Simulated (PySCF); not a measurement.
PySCF job for C3H5NOSi, SMILES O[Si@@H]1C=CC=N1, r2SCAN/def2-TZVP. Geometry: B3LYP-D3(BJ)/def2-SVP. The structure was generated by enumeration; whether it is a known compound was not checked. The values are those of a single conformer.

```python
import numpy as np
from pyscf import gto, scf, dft, lo
from pyscf.data import radii
from pyscf.prop.polarizability import rks as pol

mol = gto.M(
    atom='''
    O     2.13781019    0.05979805    0.40104297
    Si    0.70976373    0.19693623   -0.43433293
    C    -0.64957260    1.26084536    0.33925724
    C    -1.70464433    0.43107276    0.46446787
    C    -1.42797839   -0.98175771    0.01298471
    N    -0.27281066   -1.29707190   -0.43763608
    H     2.09812290   -0.31864172    1.28745090
    H     1.08917288    0.60675288   -1.80513417
    H    -0.69240948    2.31605494    0.61712486
    H    -2.69154125    0.70769739    0.85198581
    H    -2.23967218   -1.72881411    0.08408351
    ''',
    basis='def2-TZVP',
    charge=0,
    spin=0,
    max_memory=1600,
    verbose=4,
)
mf = dft.RKS(mol, xc='r2scan').density_fit(auxbasis='def2-universal-jkfit')
mf.grids.level = 4
mf.conv_tol = 1e-10
mf.max_cycle = 100
mf.kernel()
mf.analyze()

# [left out here: the lines that compute and print the populations, bond orders and multipoles]
```

It prints:

```
PySCF version 2.14.0

[INPUT] verbose = 4
[INPUT] num. atoms = 11
[INPUT] num. electrons = 52
[INPUT] charge = 0
[INPUT] spin (= nelec alpha-beta = 2S) = 0
[INPUT] symmetry False subgroup None
[INPUT] Mole.unit = angstrom
[INPUT] Symbol           X                Y                Z      unit          X                Y                Z       unit  Magmom
[INPUT]  1 O      2.137810190000   0.059798050000   0.401042970000 AA    4.039875765404   0.113001937283   0.757861377482 Bohr   0.0
[INPUT]  2 Si     0.709763730000   0.196936230000  -0.434332930000 AA    1.341259062850   0.372155538704  -0.820770284580 Bohr   0.0
[INPUT]  3 C     -0.649572600000   1.260845360000   0.339257240000 AA   -1.227514312022   2.382652415829   0.641103269376 Bohr   0.0
[INPUT]  4 C     -1.704644330000   0.431072760000   0.464467870000 AA   -3.221310923493   0.814609456160   0.877717067960 Bohr   0.0
[INPUT]  5 C     -1.427978390000  -0.981757710000   0.012984710000 AA   -2.698488068897  -1.855253192580   0.024537545707 Bohr   0.0
[INPUT]  6 N     -0.272810660000  -1.297071900000  -0.437636080000 AA   -0.515537431262  -2.451110654869  -0.827012333428 Bohr   0.0
[INPUT]  7 H      2.098122900000  -0.318641720000   1.287450900000 AA    3.964877656678  -0.602145582660   2.432929599825 Bohr   0.0
[INPUT]  8 H      1.089172880000   0.606752880000  -1.805134170000 AA    2.058238445504   1.146596768491  -3.411209199394 Bohr   0.0
[INPUT]  9 H     -0.692409480000   2.316054940000   0.617124860000 AA   -1.308464283253   4.376709526046   1.166196970061 Bohr   0.0
[INPUT] 10 H     -2.691541250000   0.707697390000   0.851985810000 AA   -5.086275815470   1.337354246170   1.610019842916 Bohr   0.0
[INPUT] 11 H     -2.239672180000  -1.728814110000   0.084083510000 AA   -4.232367029008  -3.266985188184   0.158894805492 Bohr   0.0

nuclear repulsion = 278.48900585909
number of shells = 88
number of NR pGTOs = 333
number of NR cGTOs = 222
basis = def2-TZVP
ecp = {}


[settings echo left out]
[...]
MO #201 energy= 5.40181826872351   occ= 0
MO #202 energy= 5.40823488354574   occ= 0
MO #203 energy= 5.49504518632553   occ= 0
MO #204 energy= 5.52242379654835   occ= 0
MO #205 energy= 5.56689936348432   occ= 0
MO #206 energy= 5.5841327379989    occ= 0
MO #207 energy= 5.7285592602153    occ= 0
MO #208 energy= 6.24633771245323   occ= 0
MO #209 energy= 6.38487147609086   occ= 0
MO #210 energy= 6.45522376859684   occ= 0
MO #211 energy= 6.54763287210802   occ= 0
MO #212 energy= 6.59493724010898   occ= 0
MO #213 energy= 6.69265418762332   occ= 0
MO #214 energy= 6.72808187748289   occ= 0
MO #215 energy= 7.12092315446721   occ= 0
MO #216 energy= 7.16336604957329   occ= 0
MO #217 energy= 11.7625995185244   occ= 0
MO #218 energy= 22.0492067795946   occ= 0
MO #219 energy= 22.5729665731113   occ= 0
MO #220 energy= 22.6683448977201   occ= 0
MO #221 energy= 32.1140883174434   occ= 0
MO #222 energy= 43.5343090501654   occ= 0
 ** Mulliken pop on meta-lowdin orthogonal AOs  **
 ** Mulliken pop  **
pop of  0 O 1s            1.99995
pop of  0 O 2s            1.64148
pop of  0 O 3s            0.00222
pop of  0 O 4s            0.00103
pop of  0 O 5s            0.00008
pop of  0 O 2px           1.74319
pop of  0 O 2py           1.81883
pop of  0 O 2pz           1.49886
pop of  0 O 3px           0.00390
pop of  0 O 3py           0.00486
pop of  0 O 3pz           0.00401
pop of  0 O 4px           0.00141
pop of  0 O 4py           0.00048
pop of  0 O 4pz           0.00071
pop of  0 O 3dxy          0.00231
pop of  0 O 3dyz          0.00148
pop of  0 O 3dz^2         0.00193
pop of  0 O 3dxz          0.00285
pop of  0 O 3dx2-y2       0.00323
pop of  0 O 4dxy          0.00031
pop of  0 O 4dyz          0.00009
pop of  0 O 4dz^2         0.00008
pop of  0 O 4dxz          0.00039
pop of  0 O 4dx2-y2       0.00044
pop of  0 O 4f-3          0.00005
pop of  0 O 4f-2          0.00009
pop of  0 O 4f-1          0.00037
pop of  0 O 4f+0          0.00028
pop of  0 O 4f+1          0.00007
pop of  0 O 4f+2          0.00022
pop of  0 O 4f+3          0.00008
pop of  1 Si 1s           1.99998
pop of  1 Si 2s           1.99976
pop of  1 Si 3s           0.94053
pop of  1 Si 4s           0.00607
pop of  1 Si 5s           0.00030
pop of  1 Si 2px          1.99990
pop of  1 Si 2py          1.99990
pop of  1 Si 2pz          1.99990
pop of  1 Si 3px          0.51901
pop of  1 Si 3py          0.61144
pop of  1 Si 3pz          0.72802
pop of  1 Si 4px          0.01169
pop of  1 Si 4py          0.01185
pop of  1 Si 4pz          0.00883
pop of  1 Si 5px          0.00201
pop of  1 Si 5py          0.00087
pop of  1 Si 5pz          0.00072
pop of  1 Si 6px          0.00015
pop of  1 Si 6py          0.00007
pop of  1 Si 6pz          0.00006
pop of  1 Si 3dxy         0.01370
pop of  1 Si 3dyz         0.01202
pop of  1 Si 3dz^2        0.01166
pop of  1 Si 3dxz         0.00849
pop of  1 Si 3dx2-y2      0.00654
pop of  1 Si 4dxy         0.00378
pop of  1 Si 4dyz         0.00101
pop of  1 Si 4dz^2        0.00266
pop of  1 Si 4dxz         0.00237
pop of  1 Si 4dx2-y2      0.00304
pop of  1 Si 4f-3         0.00092
pop of  1 Si 4f-2         0.00075
pop of  1 Si 4f-1         0.00042
pop of  1 Si 4f+0         0.00057
pop of  1 Si 4f+1         0.00086
pop of  1 Si 4f+2         0.00043
pop of  1 Si 4f+3         0.00060
pop of  2 C 1s            1.99991
pop of  2 C 2s            1.09818
pop of  2 C 3s            0.00328
pop of  2 C 4s            0.00198
pop of  2 C 5s            0.00022
pop of  2 C 2px           1.15663
pop of  2 C 2py           1.11468
pop of  2 C 2pz           0.98119
pop of  2 C 3px           0.00375
pop of  2 C 3py           0.00277
pop of  2 C 3pz           0.00415
pop of  2 C 4px           0.00115
pop of  2 C 4py           0.00104
pop of  2 C 4pz           0.00044
pop of  2 C 3dxy          0.00185
pop of  2 C 3dyz          0.00150
pop of  2 C 3dz^2         0.00151
pop of  2 C 3dxz          0.00105
pop of  2 C 3dx2-y2       0.00076
pop of  2 C 4dxy          0.00021
pop of  2 C 4dyz          0.00023
pop of  2 C 4dz^2         0.00023
pop of  2 C 4dxz          0.00031
pop of  2 C 4dx2-y2       0.00063
pop of  2 C 4f-3          0.00081
pop of  2 C 4f-2          0.00031
pop of  2 C 4f-1          0.00042
pop of  2 C 4f+0          0.00043
pop of  2 C 4f+1          0.00028
pop of  2 C 4f+2          0.00031
pop of  2 C 4f+3          0.00009
pop of  3 C 1s            1.99991
pop of  3 C 2s            1.03227
pop of  3 C 3s            0.00362
pop of  3 C 4s            0.00037
pop of  3 C 5s            0.00006
pop of  3 C 2px           1.08060
pop of  3 C 2py           1.01845
pop of  3 C 2pz           0.98041
pop of  3 C 3px           0.00312
pop of  3 C 3py           0.00460
pop of  3 C 3pz           0.00220
pop of  3 C 4px           0.00087
pop of  3 C 4py           0.00045
pop of  3 C 4pz           0.00023
pop of  3 C 3dxy          0.00141
pop of  3 C 3dyz          0.00075
pop of  3 C 3dz^2         0.00144
pop of  3 C 3dxz          0.00117
pop of  3 C 3dx2-y2       0.00102
pop of  3 C 4dxy          0.00039
pop of  3 C 4dyz          0.00012
pop of  3 C 4dz^2         0.00017
pop of  3 C 4dxz          0.00023
pop of  3 C 4dx2-y2       0.00042
pop of  3 C 4f-3          0.00061
pop of  3 C 4f-2          0.00014
pop of  3 C 4f-1          0.00026
pop of  3 C 4f+0          0.00041
pop of  3 C 4f+1          0.00037
pop of  3 C 4f+2          0.00035
pop of  3 C 4f+3          0.00033
pop of  4 C 1s            1.99991
pop of  4 C 2s            1.01239
pop of  4 C 3s            0.00509
pop of  4 C 4s            0.00094
pop of  4 C 5s            0.00015
pop of  4 C 2px           0.99941
pop of  4 C 2py           1.02093
pop of  4 C 2pz           0.87637
pop of  4 C 3px           0.00602
pop of  4 C 3py           0.00649
pop of  4 C 3pz           0.00230
pop of  4 C 4px           0.00145
pop of  4 C 4py           0.00036
pop of  4 C 4pz           0.00029
pop of  4 C 3dxy          0.00266
pop of  4 C 3dyz          0.00132
pop of  4 C 3dz^2         0.00193
pop of  4 C 3dxz          0.00207
pop of  4 C 3dx2-y2       0.00278
pop of  4 C 4dxy          0.00066
pop of  4 C 4dyz          0.00016
pop of  4 C 4dz^2         0.00017
pop of  4 C 4dxz          0.00020
pop of  4 C 4dx2-y2       0.00011
pop of  4 C 4f-3          0.00058
pop of  4 C 4f-2          0.00023
pop of  4 C 4f-1          0.00029
pop of  4 C 4f+0          0.00042
pop of  4 C 4f+1          0.00049
pop of  4 C 4f+2          0.00039
pop of  4 C 4f+3          0.00034
pop of  5 N 1s            1.99993
pop of  5 N 2s            1.48230
pop of  5 N 3s            0.00817
pop of  5 N 4s            0.00199
pop of  5 N 5s            0.00015
pop of  5 N 2px           1.23530
pop of  5 N 2py           1.56674
pop of  5 N 2pz           1.17730
pop of  5 N 3px           0.00329
pop of  5 N 3py           0.01034
pop of  5 N 3pz           0.00453
pop of  5 N 4px           0.00054
pop of  5 N 4py           0.00117
pop of  5 N 4pz           0.00025
pop of  5 N 3dxy          0.00329
pop of  5 N 3dyz          0.00256
pop of  5 N 3dz^2         0.00297
pop of  5 N 3dxz          0.00151
pop of  5 N 3dx2-y2       0.00326
pop of  5 N 4dxy          0.00040
pop of  5 N 4dyz          0.00030
pop of  5 N 4dz^2         0.00034
pop of  5 N 4dxz          0.00014
pop of  5 N 4dx2-y2       0.00022
pop of  5 N 4f-3          0.00017
pop of  5 N 4f-2          0.00009
pop of  5 N 4f-1          0.00013
pop of  5 N 4f+0          0.00020
pop of  5 N 4f+1          0.00015
pop of  5 N 4f+2          0.00017
pop of  5 N 4f+3          0.00035
pop of  6 H 1s            0.62701
pop of  6 H 2s            0.00720
pop of  6 H 3s            0.00578
pop of  6 H 2px           0.00144
pop of  6 H 2py           0.00149
pop of  6 H 2pz           0.00078
pop of  7 H 1s            1.09682
pop of  7 H 2s            0.00443
pop of  7 H 3s            0.00074
pop of  7 H 2px           0.00044
pop of  7 H 2py           0.00050
pop of  7 H 2pz           0.00402
pop of  8 H 1s            0.85381
pop of  8 H 2s            0.00508
pop of  8 H 3s            0.00257
pop of  8 H 2px           0.00014
pop of  8 H 2py           0.00073
pop of  8 H 2pz           0.00024
pop of  9 H 1s            0.86954
pop of  9 H 2s            0.00539
pop of  9 H 3s            0.00262
pop of  9 H 2px           0.00064
pop of  9 H 2py           0.00021
pop of  9 H 2pz           0.00028
pop of  10 H 1s           0.87980
pop of  10 H 2s           0.00588
pop of  10 H 3s           0.00286
pop of  10 H 2px          0.00043
pop of  10 H 2py          0.00073
pop of  10 H 2pz          0.00009
 [note: PySCF takes these on meta-Lowdin orbitals]
 ** Mulliken atomic charges  **
charge of    0O =     -0.73527
charge of    1Si =      1.08913
charge of    2C =     -0.38030
charge of    3C =     -0.13677
charge of    4C =      0.05310
charge of    5N =     -0.50824
charge of    6H =      0.35631
charge of    7H =     -0.10694
charge of    8H =      0.13744
charge of    9H =      0.12134
charge of   10H =      0.11022
Dipole moment(X, Y, Z, Debye): -1.67387,  1.24353,  1.85389
Mulliken charges [-0.539   0.6455 -0.3175 -0.0967  0.038  -0.36    0.3264 -0.0355  0.1267
  0.112   0.1002] spin [0. 0. 0. 0. 0. 0. 0. 0. 0. 0. 0.]
lowdin charges [-0.1144  0.1926 -0.2229 -0.1726 -0.2218 -0.0114  0.1842 -0.0276  0.1333
  0.1343  0.1263] spin [0. 0. 0. 0. 0. 0. 0. 0. 0. 0. 0.]
meta_lowdin charges [-0.7353  1.0891 -0.3803 -0.1368  0.0531 -0.5082  0.3563 -0.1069  0.1374
  0.1213  0.1102] spin [0. 0. 0. 0. 0. 0. 0. 0. 0. 0. 0.]
IAO charges [-0.7791  1.2585 -0.4587 -0.1751  0.0422 -0.5802  0.3742 -0.139   0.1675
  0.1511  0.1385] spin [0. 0. 0. 0. 0. 0. 0. 0. 0. 0. 0.]
bond order O1-Si2: Mayer 1.202, Wiberg (Lowdin) 1.673
bond order Si2-C3: Mayer 0.893, Wiberg (Lowdin) 1.017
bond order Si2-C4: Mayer 0.071, Wiberg (Lowdin) 0.310
bond order C3-C4: Mayer 1.847, Wiberg (Lowdin) 2.025
bond order Si2-C5: Mayer 0.083, Wiberg (Lowdin) 0.359
bond order C3-C5: Mayer -0.003, Wiberg (Lowdin) 0.260
bond order C4-C5: Mayer 0.975, Wiberg (Lowdin) 1.215
bond order Si2-N6: Mayer 1.005, Wiberg (Lowdin) 1.177
bond order C3-N6: Mayer 0.096, Wiberg (Lowdin) 0.152
bond order C4-N6: Mayer -0.006, Wiberg (Lowdin) 0.202
bond order C5-N6: Mayer 1.907, Wiberg (Lowdin) 2.288
bond order O1-H7: Mayer 0.873, Wiberg (Lowdin) 1.017
bond order Si2-H7: Mayer 0.037, Wiberg (Lowdin) 0.107
bond order Si2-H8: Mayer 0.940, Wiberg (Lowdin) 0.894
bond order C3-H9: Mayer 0.947, Wiberg (Lowdin) 0.865
bond order C4-H9: Mayer -0.000, Wiberg (Lowdin) 0.113
bond order C3-H10: Mayer 0.011, Wiberg (Lowdin) 0.102
bond order C4-H10: Mayer 0.938, Wiberg (Lowdin) 0.847
bond order C5-H11: Mayer 0.954, Wiberg (Lowdin) 0.860
dipole / D [-1.6739  1.2435  1.8539] traceless quadrupole (Buckingham) / D A [[ 1.5104 -0.28    1.7598]
 [-0.28   -3.1899 -2.8344]
 [ 1.7598 -2.8344  1.6795]]
ESP charges [-0.7096  0.9162 -0.5155 -0.1048  0.3003 -0.6378  0.4568 -0.0991  0.2176
  0.1212  0.0548]
Isotropic polarizability 64.3815575462
Polarizability anisotropy 23.7013488827
 [note: both in bohr^3. PySCF takes this anisotropy from the diagonal elements alone, so it depends on the axes; the off-diagonal elements here (xy 4.66, xz -8.03, yz 2.83) make the true anisotropy larger]
```

The calculation finished and met its thresholds.

Cost: about 8 core-minutes (a rough figure).
